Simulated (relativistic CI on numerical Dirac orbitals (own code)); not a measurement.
Method of calculation: Dirac-Coulomb-Breit CI, KLI orbitals optimised for each configuration, model QED, unscaled Slater integrals (own radial code, finite nucleus).

The strongest absorption lines from the ground level of an ion, among the configurations computed and to levels below about 47700 eV (vacuum wavelength in nm, gf): 0.02662 (0.18), 0.03189 (0.054), 0.03236 (0.65), 0.03562 (0.27), 0.03798 (0.42), 0.04995 (2.1), 0.05154 (0.19), 0.06369 (0.32).

(1) Which ion is it?
A. Hs98+
B. Ts105+
C. Es89+
D. Ts107+

## Answers

(1) D. Ts107+ has 10 electrons and the ground level 2s²2p⁶ ¹S0; the strongest line goes to 2s²2p⁵3d ¹P°1. The pattern of lines fixes the number of electrons, and along that sequence the line energies rise steadily with the charge (about as its square where n changes within one kind of shell, about linearly where n is kept but much faster in heavy ions where fine structure, which grows about as Z⁴, sets the gap, and irregularly where shells cross), which fixes Z. Configurations outside the model, such as inner-shell arrays, can give stronger lines. At this charge energies of transitions that change n are usually good to better than 1 %, and those within a shell (Δn = 0) to a few per cent.

LS names give the leading component of a level, which can be under half, so a name can repeat, a term be missing and a line seem to break the LS rules.

Run time: the run behind this took 1.5 s of wall time on one thread (processor not recorded).
